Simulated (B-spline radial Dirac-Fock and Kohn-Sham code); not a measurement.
Auger decay of the 2p3/2 hole in No²⁺

System: No²⁺, [Rn] 5f14, inside a Watson sphere of charge -2 and radius 2.2 Å (a model of the Madelung potential; inside it an electron's potential energy is raised by 13.1 eV).

Input file task.json (cfg lists n, l and occupation; rrms is the nuclear radius in fm):

```json
{"items": [{
  "Z": 102,
  "q": 2,
  "cfg": [[1, 0, 2], [2, 0, 2], [2, 1, 6], [3, 0, 2], [3, 1, 6], [3, 2, 10], [4, 0, 2], [4, 1, 6], [4, 2, 10], [4, 3, 14], [5, 0, 2], [5, 1, 6], [5, 2, 10], [5, 3, 14], [6, 0, 2], [6, 1, 6]],
  "A": 259,
  "rrms": 5.8989,
  "watson": [-2, 2.2],
  "do": ["binding", "quiet", "decay"],
  "holes": ["K", "L1", "L2", "L3", "M1", "M2", "M3", "M4", "M5", "N1", "N2", "N3", "N4", "N5", "N6", "N7"]
}]}
```

Run with: `python xray_run.py task.json out`

These are calculated numbers from a radial B-spline solver; the model is independent-particle radiative and Coulomb Auger rates from relativistic LDA hole-state orbitals, with Dirac-Fock energies. Kinetic energies are configuration averages from the vacuum level; the two-hole energies are estimated from single-hole states.

```
transition  kinetic energy (eV)  width (meV)  share (%)
   L3-M1M3               8363.1          167        3.2
   L3-M2M3               8793.3          287        5.5
   L3-M1M5               9312.1         72.0        1.4
   L3-M2M5               9749.3         83.7        1.6
   L3-M3M3              10326.9          296        5.7
   L3-M3M4              11000.1          340        6.6
   L3-M3M5              11294.1          406        7.9
   L3-M4M5              11954.9          881       17.1
   L3-M5M5              12245.6          536       10.4
   L3-M3N3              14611.9          129        2.5
   L3-M3N4              14933.4         82.8        1.6
   L3-M3N5              15009.5         97.3        1.9
   L3-M5N3              15576.9         73.8        1.4
   L3-M4N5              15688.9          149        2.9
   L3-M5N4              15899.1          181        3.5
   L3-M5N5              15976.4          210        4.1
```

The listed channels hold 77 % of the non-radiative rate. Summed by principal shells, of 5.16 eV in all: LMM 61.2 %, LMN 28.0 %, LMO 6.1 %, LNN 2.9 %, LNO 1.3 %, LMP 0.4 %.
